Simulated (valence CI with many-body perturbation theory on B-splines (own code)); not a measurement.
## Valence orbitals of At⁵³⁺

Level of theory: relativistic CI+MBPT: four valence electrons over a frozen Dirac-Fock core [Ar] 3d10, a basis of 11 s, 11 p, 9 d, 7 f, 5 g, 2 h, 1 i functions for each j, with the one-electron correlation potential Σ1 (screened to all orders), the two-electron term Σ2, the three-electron term Σ3, Breit, model QED; selected single and double excitations, second order for the rest (own B-spline code, finite nucleus).

The last digits are not significant, and no measured levels were compared; by estimate large intervals hold to a few tenths of a per cent, small ones and those within an open d or f shell to about a per cent.

These are the spectroscopic orbitals of the CI (the correlating ones are not listed), shaped by the core and the other valence electrons. h is the expectation value of the core's Dirac-Fock operator, without the valence repulsion; Σ1 is computed up to l = 3 at one energy for each symmetry, that of its lowest orbital but kept below the first core excitation, so for empty shells it is not the orbital's own correlation shift; Breit and QED include the response of the core.

```tsv
Orbital	h (hartree)	Σ1 (cm⁻¹)	Breit (cm⁻¹)	QED (cm⁻¹)	⟨r⟩ (bohr)
4s1/2	-134.27	-15817	26131	19923	0.3243
5s1/2	-80.811	-5825	11785	9236	0.5408
6s1/2	-53.977	-2847	6171	4957	0.8145
7s1/2	-38.6	-1630	3680	2976	1.143
4p1/2	-129.61	-17113	40908	1809	0.3194
5p1/2	-78.521	-6341	18615	852	0.5411
6p1/2	-52.701	-3147	9894	467	0.8185
7p1/2	-37.818	-1816	5952	283	1.151
4p3/2	-121.78	-13974	22498	3144	0.3416
5p3/2	-74.806	-5543	10427	1489	0.5693
6p3/2	-50.648	-2833	6296	822	0.8527
7p3/2	-36.565	-1662	3822	502	1.191
4d3/2	-114.83	-16510	18519	-807	0.3273
5d3/2	-71.456	-6354	8696	-351	0.5624
6d3/2	-48.784	-3235	4782	-187	0.8522
4d5/2	-113.17	-15278	11812	45.3	0.3332
5d5/2	-70.644	-5882	5327	52.7	0.5697
6d5/2	-48.326	-2998	2944	38.0	0.8609
4f5/2	-105.85	-15744	8088	-623	0.2997
5f5/2	-67.366	-5136	3439	-294	0.5445
4f7/2	-105.37	-14826	3662	-274	0.3022
5f7/2	-67.098	-4856	1602	-118	0.5475
5g7/2	-65.328		410	-76.1	0.4955
5g9/2	-65.214		31.2	3.6	0.4970
```

Among the shells of the start configuration 4s2 4p2, Σ1 is largest in size for 4p1/2, where it is 0.060 % of h.

Lowest root of each symmetry, sizes in configuration state functions:

| J | Parity | Roots | Reference | Variational | Second order | Change by selected CI (cm⁻¹) | Change by second order (cm⁻¹) |
| --- | --- | --- | --- | --- | --- | --- | --- |
| 0 | even | 7 | 34 | 15522 | 48472 | -7568 | -1 |
| 1 | even | 10 | 70 | 36676 | 147030 | -6004 | -4 |
| 2 | even | 16 | 106 | 39998 | 273649 | -6780 | -22 |
| 3 | even | 11 | 96 | 39996 | 355319 | -12115 | -38 |
| 4 | even | 6 | 82 | 39998 | 298398 | -13328 | -33 |
| 5 | even | 2 | 47 | 23898 | 255729 | -8445 | -25 |
| 0 | odd | 3 | 16 | 10430 | 52978 | -8805 | -4 |
| 1 | odd | 8 | 44 | 29827 | 148692 | -9978 | -6 |
| 2 | odd | 10 | 57 | 39995 | 264709 | -7718 | -7 |
| 3 | odd | 7 | 53 | 40000 | 355649 | -10348 | -21 |
| 4 | odd | 3 | 37 | 30915 | 316917 | -9008 | -17 |

Timing: the calculation behind this took 5.5 min of wall time on one thread of Intel Xeon Platinum 8259CL (Skylake/Cascade Lake). The host was shared with other jobs, which can slow a run.
